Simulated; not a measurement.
Born–Oppenheimer molecular dynamics of C2H7AlBrF (12 atoms, charge 0, multiplicity 1). It starts at the highest image of a converged band, a first-order saddle point between two minima.

The calculation used an electronic-structure code, RKS PBE0-D4/def2-SVP.

* ensemble: NVE (velocity Verlet)
* time step: 0.5 fs
* steps asked: 200
* starting velocities drawn for: 100 K
* seed: 9828

Frames 0.5 fs apart, positions in Å, forces in eV/Å.

Velocities at 45 fs (Å/ps):

```
Al -1.46 -0.85 1.31
F -1.24 -2.49 -1.18
C -1.00 -0.25 1.01
H 13.24 0.64 -3.65
H 2.06 -1.48 -3.17
H -1.88 13.88 -9.43
C 0.85 -3.05 -1.53
H 6.28 -2.07 -3.67
H 3.66 4.57 1.25
H -8.56 5.08 5.07
Br 0.50 1.09 0.02
H 9.85 2.25 5.16
```

```xyz
12
Properties=species:S:1:pos:R:3:forces:R:3 time_fs=45 energy_less_start_eV=0.056 T=57
Al -0.013 0.218 -0.103 -0.20 -0.05 0.06
F -0.066 0.053 1.657 0.03 -0.10 -0.10
C 1.715 0.015 -0.939 0.80 0.03 0.19
H 2.073 -1.012 -0.751 -0.01 -0.15 -0.01
H 1.741 0.139 -2.035 -0.15 0.11 0.09
H 2.509 0.667 -0.501 -0.44 -0.16 -0.20
C -1.740 -0.106 -0.933 0.57 -0.60 -0.36
H -1.844 -1.167 -1.271 0.10 0.45 0.17
H -2.577 0.112 -0.281 -0.50 0.19 0.31
H -1.802 0.516 -1.835 -0.18 0.11 -0.15
Br 0.109 2.744 0.843 -0.19 0.04 0.09
H -0.083 1.519 1.728 0.16 0.14 -0.09
12
Properties=species:S:1:pos:R:3:forces:R:3 time_fs=45.5 energy_less_start_eV=0.053 T=59
Al -0.013 0.217 -0.103 -0.19 -0.06 0.04
F -0.066 0.052 1.657 0.04 -0.09 -0.09
C 1.715 0.015 -0.939 0.86 0.03 0.13
H 2.079 -1.012 -0.753 -0.03 -0.09 0.00
H 1.742 0.138 -2.037 -0.17 0.10 0.15
H 2.508 0.674 -0.506 -0.46 -0.20 -0.19
C -1.740 -0.107 -0.934 0.53 -0.53 -0.32
H -1.841 -1.167 -1.272 0.07 0.43 0.16
H -2.576 0.115 -0.280 -0.47 0.15 0.29
H -1.806 0.519 -1.833 -0.16 0.09 -0.16
Br 0.109 2.745 0.843 -0.19 0.02 0.10
H -0.077 1.520 1.730 0.16 0.15 -0.10
12
Properties=species:S:1:pos:R:3:forces:R:3 time_fs=46 energy_less_start_eV=0.049 T=63
Al -0.014 0.217 -0.102 -0.17 -0.07 0.02
F -0.067 0.050 1.656 0.04 -0.09 -0.08
C 1.714 0.015 -0.938 0.89 0.00 0.05
H 2.086 -1.012 -0.755 -0.05 -0.03 0.01
H 1.743 0.138 -2.038 -0.19 0.09 0.19
H 2.505 0.680 -0.511 -0.45 -0.21 -0.17
C -1.739 -0.109 -0.935 0.45 -0.39 -0.25
H -1.837 -1.167 -1.274 0.05 0.37 0.14
H -2.576 0.117 -0.278 -0.39 0.09 0.24
H -1.811 0.522 -1.831 -0.14 0.06 -0.15
Br 0.109 2.745 0.843 -0.18 0.01 0.11
H -0.072 1.522 1.732 0.15 0.15 -0.11
12
Properties=species:S:1:pos:R:3:forces:R:3 time_fs=46.5 energy_less_start_eV=0.044 T=66
Al -0.015 0.216 -0.101 -0.15 -0.07 0.00
F -0.068 0.049 1.655 0.05 -0.09 -0.07
C 1.714 0.015 -0.937 0.88 -0.05 -0.02
H 2.092 -1.012 -0.757 -0.07 0.03 0.02
H 1.743 0.138 -2.039 -0.21 0.08 0.22
H 2.501 0.686 -0.517 -0.41 -0.20 -0.13
C -1.739 -0.111 -0.936 0.33 -0.21 -0.16
H -1.834 -1.165 -1.274 0.02 0.28 0.12
H -2.576 0.120 -0.276 -0.28 0.03 0.16
H -1.816 0.525 -1.830 -0.11 0.03 -0.14
Br 0.109 2.746 0.843 -0.18 0.01 0.11
H -0.066 1.524 1.734 0.14 0.16 -0.12
12
Properties=species:S:1:pos:R:3:forces:R:3 time_fs=47 energy_less_start_eV=0.040 T=69
Al -0.016 0.216 -0.101 -0.14 -0.08 -0.02
F -0.068 0.048 1.655 0.05 -0.08 -0.06
C 1.715 0.014 -0.937 0.85 -0.12 -0.08
H 2.099 -1.012 -0.758 -0.09 0.09 0.03
H 1.742 0.138 -2.039 -0.22 0.07 0.24
H 2.497 0.691 -0.523 -0.35 -0.17 -0.08
C -1.738 -0.113 -0.937 0.20 0.01 -0.06
H -1.830 -1.163 -1.275 -0.02 0.17 0.08
H -2.578 0.124 -0.273 -0.15 -0.04 0.07
H -1.822 0.528 -1.828 -0.09 -0.01 -0.11
Br 0.110 2.746 0.843 -0.17 0.01 0.12
H -0.060 1.526 1.736 0.13 0.16 -0.12
12
Properties=species:S:1:pos:R:3:forces:R:3 time_fs=47.5 energy_less_start_eV=0.037 T=71
Al -0.016 0.216 -0.100 -0.12 -0.09 -0.03
F -0.069 0.046 1.654 0.05 -0.08 -0.05
C 1.715 0.014 -0.936 0.78 -0.20 -0.14
H 2.104 -1.012 -0.760 -0.11 0.14 0.03
H 1.741 0.138 -2.038 -0.24 0.07 0.23
H 2.491 0.696 -0.529 -0.26 -0.12 -0.02
C -1.737 -0.114 -0.938 0.06 0.26 0.05
H -1.827 -1.161 -1.276 -0.05 0.04 0.04
H -2.580 0.127 -0.270 -0.02 -0.11 -0.03
H -1.827 0.531 -1.827 -0.06 -0.06 -0.07
Br 0.110 2.747 0.844 -0.16 0.01 0.11
H -0.053 1.529 1.737 0.12 0.15 -0.12
12
Properties=species:S:1:pos:R:3:forces:R:3 time_fs=48 energy_less_start_eV=0.036 T=72
Al -0.017 0.215 -0.099 -0.09 -0.10 -0.05
F -0.069 0.045 1.653 0.06 -0.08 -0.05
C 1.715 0.014 -0.936 0.69 -0.28 -0.19
H 2.110 -1.011 -0.762 -0.12 0.18 0.04
H 1.740 0.138 -2.037 -0.25 0.06 0.21
H 2.485 0.701 -0.536 -0.16 -0.06 0.05
C -1.736 -0.116 -0.939 -0.08 0.50 0.15
H -1.823 -1.158 -1.276 -0.08 -0.10 -0.01
H -2.582 0.130 -0.268 0.11 -0.18 -0.12
H -1.833 0.534 -1.826 -0.03 -0.10 -0.04
Br 0.110 2.747 0.844 -0.16 0.02 0.11
H -0.047 1.532 1.738 0.11 0.15 -0.11
12
Properties=species:S:1:pos:R:3:forces:R:3 time_fs=48.5 energy_less_start_eV=0.038 T=71
Al -0.018 0.215 -0.099 -0.07 -0.12 -0.06
F -0.070 0.044 1.653 0.06 -0.08 -0.04
C 1.716 0.014 -0.935 0.58 -0.36 -0.22
H 2.116 -1.010 -0.763 -0.12 0.20 0.05
H 1.737 0.139 -2.036 -0.26 0.05 0.17
H 2.479 0.705 -0.542 -0.05 0.01 0.12
C -1.736 -0.118 -0.940 -0.20 0.74 0.24
H -1.820 -1.156 -1.276 -0.11 -0.23 -0.05
H -2.583 0.132 -0.265 0.23 -0.24 -0.20
H -1.839 0.537 -1.826 0.00 -0.15 0.00
Br 0.110 2.748 0.844 -0.15 0.04 0.10
H -0.040 1.536 1.739 0.10 0.14 -0.10
12
Properties=species:S:1:pos:R:3:forces:R:3 time_fs=49 energy_less_start_eV=0.041 T=69
Al -0.019 0.214 -0.098 -0.04 -0.13 -0.07
F -0.071 0.043 1.652 0.07 -0.08 -0.04
C 1.717 0.013 -0.935 0.45 -0.42 -0.24
H 2.121 -1.009 -0.765 -0.12 0.20 0.06
H 1.735 0.139 -2.034 -0.26 0.05 0.12
H 2.472 0.710 -0.548 0.06 0.09 0.19
C -1.735 -0.119 -0.941 -0.31 0.94 0.30
H -1.817 -1.154 -1.277 -0.13 -0.34 -0.08
H -2.584 0.134 -0.263 0.31 -0.29 -0.26
H -1.845 0.539 -1.825 0.03 -0.19 0.03
Br 0.110 2.748 0.844 -0.14 0.06 0.08
H -0.032 1.540 1.740 0.09 0.12 -0.09
12
Properties=species:S:1:pos:R:3:forces:R:3 time_fs=49.5 energy_less_start_eV=0.043 T=67
Al -0.020 0.214 -0.098 -0.01 -0.15 -0.08
F -0.071 0.041 1.652 0.07 -0.08 -0.04
C 1.717 0.013 -0.934 0.33 -0.46 -0.25
H 2.126 -1.007 -0.766 -0.11 0.19 0.07
H 1.731 0.140 -2.032 -0.27 0.04 0.06
H 2.466 0.714 -0.553 0.16 0.16 0.24
C -1.734 -0.120 -0.942 -0.38 1.09 0.35
H -1.814 -1.153 -1.277 -0.15 -0.41 -0.11
H -2.585 0.135 -0.262 0.37 -0.34 -0.30
H -1.851 0.541 -1.824 0.05 -0.22 0.05
Br 0.111 2.749 0.844 -0.13 0.08 0.07
H -0.025 1.544 1.740 0.07 0.10 -0.07
12
Properties=species:S:1:pos:R:3:forces:R:3 time_fs=50 energy_less_start_eV=0.045 T=65
Al -0.021 0.213 -0.097 0.01 -0.17 -0.09
F -0.072 0.040 1.651 0.07 -0.09 -0.03
C 1.718 0.013 -0.934 0.21 -0.46 -0.23
H 2.131 -1.005 -0.767 -0.09 0.16 0.09
H 1.727 0.141 -2.030 -0.27 0.04 -0.01
H 2.459 0.719 -0.558 0.24 0.21 0.29
C -1.734 -0.122 -0.942 -0.43 1.17 0.36
H -1.812 -1.153 -1.278 -0.16 -0.45 -0.12
H -2.584 0.135 -0.261 0.40 -0.36 -0.31
H -1.857 0.542 -1.823 0.08 -0.24 0.06
Br 0.111 2.749 0.844 -0.12 0.11 0.05
H -0.017 1.548 1.740 0.06 0.08 -0.05
12
Properties=species:S:1:pos:R:3:forces:R:3 time_fs=50.5 energy_less_start_eV=0.045 T=65
Al -0.021 0.213 -0.096 0.04 -0.18 -0.10
F -0.072 0.038 1.650 0.08 -0.09 -0.03
C 1.719 0.012 -0.934 0.11 -0.44 -0.21
H 2.135 -1.002 -0.768 -0.06 0.12 0.10
H 1.722 0.142 -2.027 -0.26 0.03 -0.07
H 2.454 0.725 -0.563 0.29 0.24 0.32
C -1.733 -0.122 -0.943 -0.45 1.18 0.35
H -1.810 -1.154 -1.280 -0.17 -0.44 -0.12
H -2.583 0.135 -0.261 0.39 -0.38 -0.29
H -1.862 0.543 -1.822 0.10 -0.26 0.06
Br 0.111 2.750 0.844 -0.11 0.14 0.03
H -0.009 1.552 1.740 0.05 0.06 -0.02
```

Of the whole run (100 fs, mean temperature of the second half 71 K): The conserved energy stayed within 0.038 meV per atom of its start (net change 0.012 meV per atom), so the integration is sound. A run of 0.1 ps of so small a system gives no equilibrium averages. The orbitals stay closed-shell, which can raise the energy where a bond breaks towards radicals; this wasn't checked here.

Run time: 7.9 min on 4 threads of Arm Neoverse V1, on a shared host, peak memory 0.34 GiB.
